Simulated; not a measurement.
Gas-phase electronic energies from the program, PBE0-D4/def2-TZVP geometries. CCSD(T)/CBS adds triple-zeta CCSD(T) − MP2 to the extrapolated MP2 energy (def2 sets, frozen cores). This one scheme is used for every species. One conformer a species, not always the lowest.

Reaction (ligand exchange at the Si–C bond): `CC#CC[SiH3]` + `NBO` → `NBO[SiH3]` + `CC#CC`

| species | CCSD(T)/def2-TZVPP energy (Eh) |
| --- | --- |
| `CC#CC[SiH3]` | -445.93691 |
| `NBO` | -157.09191 |
| `NBO[SiH3]` | -447.38010 |
| `CC#CC` | -155.68413 |

Work out ΔE.

ΔE = (-447.38010) + (-155.68413) − (-445.93691) − (-157.09191) = -0.03541 Eh = -22.2 kcal/mol. CCSD(T)/CBS gives -22.3 kcal/mol.

Largest T1 diagnostic among the species: 0.012.

At CCSD(T), def2-SVP lies +1.7 kcal/mol from the extrapolated value and def2-TZVPP +0.0 kcal/mol. From PBE to PBE0 (25 % exact exchange), in def2-TZVPP and without D4, ΔE moves by −1.1 kcal/mol. Leaving LDA and LC-ωPBE aside and taking each functional with its dispersion term where it has one, the values, not all of them listed here, spread over 5.9 kcal/mol, from BHLYP-D4 to revPBE-D4.

Wall times of runs on species here (7 to 13 atoms): revPBE-D4/def2-TZVPP single point (4 runs), 1.8 to 2.2 s each; PBE0-D4/def2-TZVP vibrational analysis (4 runs), 62 s to 3.1 min each. They ran on 2 to 4 threads of AMD EPYC 7R13 or Arm Neoverse V1 (where recorded). Some hosts were shared, so the times are rough. The program was a development build.
